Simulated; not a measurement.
C4H6PtS4⁺, that is Pt(S2CMe)2 with one electron fewer. Charge 1, multiplicity 2. Geometry PBE0-D4/def2-SVP, that of the neutral singlet; atoms count from 1.

```xyz
15

Pt    0.027   -0.007    0.051
S    -0.274    2.290    0.515
C    -1.748    1.860    1.218
C    -2.704    2.847    1.784
S    -2.044    0.198    1.169
H    -3.307    2.392    2.583
H    -2.174    3.730    2.168
H    -3.392    3.182    0.990
S     0.326   -2.303   -0.416
C     1.787   -1.870   -1.146
C     2.686   -2.841   -1.820
S     2.096   -0.211   -1.070
H     3.727   -2.488   -1.805
H     2.617   -3.831   -1.347
H     2.379   -2.948   -2.874
```

In the def2 sets Pt takes a core potential; there is no spin–orbit coupling.

**Question.** Estimate the Mulliken populations from the PBE0/def2-TZVP orbitals of the program.

**Answer.** 
```
atom  charge (e)  spin (α − β)  d electrons
 Pt1        0.39          0.41         8.46
  S2       -0.03          0.19            –
  C3        0.16         -0.08            –
  C4       -0.36          0.00            –
  S5       -0.03          0.19            –
  H6        0.18          0.00            –
  H7        0.18          0.00            –
  H8        0.19          0.00            –
  S9       -0.03          0.19            –
 C10        0.16         -0.08            –
 C11       -0.36          0.00            –
 S12       -0.03          0.19            –
 H13        0.18          0.00            –
 H14        0.18          0.00            –
 H15        0.19          0.00            –
```
Mulliken values and Mayer orders depend strongly on the basis.

**Question.** Where does the spin sit?

**Answer.** Summed by element: Pt 0.41, S 0.75, C -0.15, H -0.01, of 1 unpaired in all. Largest on single atoms: Pt1 0.41, S9 0.19, S2 0.19.

**Question.** And the Mayer bond orders between bonded heavy atoms (over 0.3)?

**Answer.** Pt1–S2 0.83 (2.36 Å); Pt1–S5 0.83 (2.36 Å); Pt1–S9 0.83 (2.36 Å); Pt1–S12 0.83 (2.36 Å); S2–C3 1.39 (1.69 Å); C3–C4 0.98 (1.49 Å); C3–S5 1.39 (1.69 Å); S9–C10 1.39 (1.69 Å); C10–C11 0.98 (1.49 Å); C10–S12 1.40 (1.69 Å).
